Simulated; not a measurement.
Calculated with an electronic-structure code (gas phase, PBE0-D4/def2-TZVP geometries, no zero-point term in ΔE). CCSD(T)/CBS is the MP2 limit (def2-TZVPP, def2-QZVPP) plus CCSD(T) − MP2 in def2-TZVPP, frozen cores. DFT in def2-TZVPP. B3LYP here is the variant with VWN-RPA as its local correlation; programs differ in this. def2 core potentials past Kr. For Sn outer-core shells are correlated without core-valence functions, which leaves a few kJ/mol of doubt a bond. Scalar relativity is left out up to krypton. One conformer a species, not always the lowest.

Consider the redistribution: `C[O][SnH]([Cl])[O][SiH3]` + `C[O][Zn][OH]` → `C[O][SnH]([OH])[Cl]` + `C[O][Zn][O][SiH3]`.

`C[O][SnH]([Cl])[O][SiH3]`:

Cartesian coordinates in Å:
```
C 1.084 0.875 -1.709
O 1.174 -0.531 -1.601
Sn -0.087 -1.519 -0.512
Cl -2.221 -0.954 -1.219
O 0.040 -0.847 1.302
Si -0.701 0.321 2.181
H 1.270 1.373 -0.750
H 1.849 1.201 -2.417
H 0.107 1.199 -2.086
H 0.245 -3.170 -0.576
H -2.071 -0.097 2.582
H 0.114 0.561 3.398
H -0.804 1.588 1.404
```

`C[O][Zn][OH]`:

```xyz
8

C    -0.476   -1.294    0.711
O     0.315   -0.809   -0.338
Zn    0.448    0.879   -0.829
O     0.576    2.509   -1.496
H    -0.360   -2.382    0.759
H    -1.546   -1.084    0.572
H    -0.181   -0.890    1.689
H     1.224    3.072   -1.069
```

`C[O][SnH]([OH])[Cl]`:

Cartesian coordinates in Å:
```
C 0.126 1.728 0.226
O 0.500 0.425 0.619
Sn 0.150 -1.134 -0.490
O 0.153 -2.623 0.751
Cl -1.982 -0.817 -1.360
H 0.743 2.101 -0.600
H -0.927 1.788 -0.074
H 0.274 2.388 1.084
H 1.259 -1.439 -1.731
H -0.296 -2.418 1.576
```

`C[O][Zn][O][SiH3]`:

Cartesian coordinates in Å:
```
C -1.526 2.378 -0.583
O -0.173 2.019 -0.660
Zn 0.479 0.403 -0.416
O 1.296 -1.142 -0.257
Si 1.385 -2.465 0.678
H -1.957 2.199 0.411
H -2.148 1.853 -1.320
H -1.608 3.451 -0.788
H 2.620 -3.223 0.343
H 0.210 -3.359 0.465
H 1.422 -2.116 2.128
```

```
             level  ΔE (kcal/mol)  difference from CCSD(T)/CBS
           PBE0-D4           -0.5                         -0.5
          B3LYP-D4            0.0                          0.0
            B2PLYP           -1.1                         -1.1
            r2SCAN           -0.8                         -0.8
             B3LYP           -1.6                         -1.6
    MP2/def2-TZVPP           -0.3                         -0.3
SCS-MP2/def2-TZVPP           -0.7                         -0.7
     HF/def2-QZVPP           -2.6                         -2.6
      HF/CBS(def2)           -2.6                         -2.6
     MP2/CBS(def2)            0.2                          0.2
       CCSD(T)/CBS            0.0                            0
```

Largest T1 diagnostic among the species: 0.017.

The D4 term adds +1.6 kcal/mol with B3LYP and +1.0 kcal/mol with PBE0; it sums over pairs of atoms, weighted by their polarisabilities, and B3LYP, whose exchange is more repulsive, gets the larger term. In def2-TZVPP, CCSD(T) changes the Hartree–Fock value by +2.2 kcal/mol (the triples alone add +0.4 kcal/mol) and MP2 by +2.5 kcal/mol.

Wall times of runs on species here (8 to 13 atoms): PBE0-D4/def2-TZVPP single point (4 runs), 2.1 to 8 s each on 2 to 4 threads, plus one NVIDIA H100 GPU for 2 of the runs; B3LYP-D4/def2-TZVPP single point (4 runs), 2.8 to 11 s each on 2 to 4 threads, plus one NVIDIA H100 GPU for 2 of the runs; MP2/def2-QZVPP single point (2 runs), 6 to 11 s each on one NVIDIA H100 GPU, with 2 threads; CCSD(T)/def2-TZVPP single point (2 runs), 9 to 28 s each on one NVIDIA H100 GPU, with 2 threads; PBE0-D4/def2-TZVP relaxation (4 runs), 19 s to 3 min each on 2 to 4 threads, plus one NVIDIA H100 GPU for 3 of the runs; PBE0-D4/def2-TZVP vibrational analysis (2 runs), 61 to 81 s each on 2 to 4 threads, plus one NVIDIA H100 GPU for one of the runs. They ran on AMD EPYC 7R13 or Arm Neoverse V1. The hosts and some GPUs were shared, and the program was a development build.
